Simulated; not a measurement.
Initial-state core-level shifts of neutral roentgenium when its valence configuration changes from [Rn] 5f14 6d10 7s1. Method: scalar-relativistic Kohn-Sham, PBE, spin-unpolarised, spherical densities, finite nucleus; Fermi nuclear charge, rms radius 6.05 fm (estimated from 0.836 A^(1/3) + 0.57 fm); computed with a radial shooting solver on a logarithmic mesh with Libxc functionals. Shifts are changes of the shell-averaged eigenvalues in eV (positive: less bound); the change of the density at the nucleus, which sets a Mossbauer isomer shift, is in e/bohr^3, on a base of 3.697e+07.

| valence | 2s | 2p | 3p | 4p | density at nucleus |
|---|---|---|---|---|---|
| 5f14 6d10 7p1 | -2.524 | -2.521 | -2.537 | -2.547 | -1425 |
| 5f14 6d9 7s1 7p1 | -4.291 | -4.292 | -4.281 | -4.274 | +182 |
| 5f13 6d9 7s1 7p2 | -17.278 | -17.291 | -18.062 | -17.644 | +1110 |
| 5f14 6d8 7s1 7p2 | -8.430 | -8.431 | -8.399 | -8.379 | +367 |
| 5f13 6d10 7p2 | -15.224 | -15.233 | -16.041 | -15.648 | -730 |
| 5f12 6d10 7s1 7p2 | -26.303 | -26.328 | -27.944 | -27.080 | +1867 |
| 5f14 6d8.5 7s0.5 7p2 | -7.441 | -7.440 | -7.426 | -7.418 | -535 |
| 5f14 6d9 7s2 | -1.717 | -1.721 | -1.696 | -1.680 | +1575 |
| 5f14 6d9.5 7s1.5 | -0.839 | -0.840 | -0.829 | -0.821 | +769 |

Cost: 10 timed runs behind this needed 0.16 to 0.17 s of wall time each (median 0.16 s), on one thread (processor not recorded).
